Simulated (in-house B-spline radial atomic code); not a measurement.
Configurations of Hs VI (Hs5+), with energies counted from [Rn] 5f14 (6d3/2)3. Method: Dirac-Hartree-Fock, average of each configuration as written, Fermi nucleus of rms radius 5.96664 fm. Calculated with an all-electron radial atomic-structure program (B-spline basis). Energies include first-order Breit, QED and recoil terms.

Occupations are held fixed; configurations that lie above the ionisation limit could autoionise.

```tsv
configuration	E - E(ref) (eV)	highest orbital	its <r> (bohr)
[Rn] 5f14 (6d3/2)2 (6d5/2)1	2.7047	6d5/2	1.736
[Rn] 5f14 (5g7/2)1 (6d5/2)2	48.504	5g7/2	4.431
[Rn] 5f14 (6d5/2)2 10s1	54.83	10s1/2	9.114
[Xe] 4f14 5d10 5f14 6s2 (6p1/2)2 (6p3/2)3 (6d5/2)3 (8f5/2)1	99.227	8f5/2	8.038
[Xe] 4f14 5d10 5f14 6s2 (6p1/2)1 (6p3/2)4 (6d3/2)1 (6d5/2)2 8s1	111.62	8s1/2	4.041
[Xe] 4f14 5d10 5f14 6s2 (6p1/2)1 (6p3/2)4 (6d3/2)3 (10f5/2)1	131	10f5/2	14.99
[Xe] 4f14 5d10 5f14 6s2 (6p1/2)1 (6p3/2)4 (6d5/2)3 (9g7/2)1	137.99	9g7/2	18.02
```

Order these further configurations by energy, lowest first.
A. [Xe] 4f14 (5d3/2)4 (5d5/2)5 5f14 6s2 6p6 (6d3/2)3 9s1
B. [Xe] 4f14 (5d3/2)4 (5d5/2)5 5f14 6s2 6p6 (6d3/2)3 (7f7/2)1
C. [Xe] 4f14 5d10 5f14 6s2 (6p1/2)1 (6p3/2)4 (6d5/2)3 9s1
D. [Xe] 4f14 5d10 5f14 6s2 (6p1/2)1 (6p3/2)4 (6d3/2)2 (6d5/2)1 (9p3/2)1
E. [Rn] 5f14 (6d5/2)2 (8d3/2)1

E (48.88 eV), D (124.41 eV), C (124.54 eV), A (268.07 eV), B (268.11 eV).

How far above the reference does [Xe] (4f5/2)6 (4f7/2)7 5d10 5f14 6s2 6p6 (6d3/2)3 (10g7/2)1 lie?

897.04 eV; its least bound orbital is 10g7/2 with <r> = 22.63 bohr.

How far above the reference does [Rn] (5f5/2)5 (5f7/2)8 (6d5/2)3 (10p3/2)1 lie?

107.17 eV; its least bound orbital is 10p3/2 with <r> = 10.37 bohr.

Timing: 15 timed runs behind this needed 1.4 to 3.1 s of wall time each (median 1.6 s), on one thread (processor not recorded).
